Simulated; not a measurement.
Isolated molecules relaxed with PBE0-D4/def2-TZVP; ΔE leaves out vibrations. CCSD(T)/CBS is the MP2 limit (def2-TZVPP, def2-QZVPP) plus CCSD(T) − MP2 in def2-TZVPP, frozen cores. DFT in def2-TZVPP. For Br outer-core shells are correlated without core-valence functions, which leaves a few kJ/mol of doubt a bond. Scalar relativity is left out up to krypton. One conformer a species, not always the lowest.

Reaction (formal exchange of groups at the Si–C bond): `BCC(O)[SiH3]` + `CC(F)Br` → `CC(F)([SiH3])Br` + `BCCO`

```
             level  ΔE (kJ/mol)
               PBE          0.3
SCS-MP2/def2-QZVPP         -0.8
```

What does CCSD(T)/CBS give? (An estimate is asked.)

The program gave: -1.8 kJ/mol. The listed levels differ from it by 2.1, 1.0 kJ/mol.

Largest T1 diagnostic among the species: 0.011.

CCSD(T)/CBS has its own doubt, a few kJ/mol and more with outer-core shells, so smaller differences from it don't rank the levels.

Wall times of runs on species here: CCSD(T)/def2-TZVPP single point (4 runs), 4.2 s to 5.7 min each. They ran on 2 to 4 threads of various AMD EPYC, Arm Neoverse and Intel Xeon processors (where recorded), plus one NVIDIA H100 GPU for one of the runs. Some shared hosts and GPUs; development build.
